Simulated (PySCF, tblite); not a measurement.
Species: C5H12Si3.
Numbering: `[CH3:1][C:2]#[C:3][Si@H:4]1[SiH2:5][C@H:6]([CH3:7])[SiH2:8]1` (hydrogens: H9, H10, H11 on C1; H12 on Si4; H13, H14 on Si5; H15 on C6; H16, H17, H18 on C7; H19, H20 on Si8)

Jobs on this species (20 atoms, 84 electrons) with PySCF (density fitting) and tblite. Hardware of each: an Arm Neoverse N1 with one thread, shared host. The host was shared with other jobs, so the times are rough.

```json
{"level and settings": "GFN2-xTB", "work": "Hessian by finite differences", "basis functions": "–", "SCF cycles": "–", "wall time": "–"}
{"level and settings": "PBE0/pcSseg-1", "work": "shieldings, ring-centre shieldings, charges and field gradients", "basis functions": "217", "SCF cycles": "14", "wall time": "82 s"}
{"level and settings": "GFN2-xTB", "work": "L-BFGS relaxation", "basis functions": "–", "SCF cycles": "–", "wall time": "–"}
```

Problem. Fill in the missing figures.

Solution. 
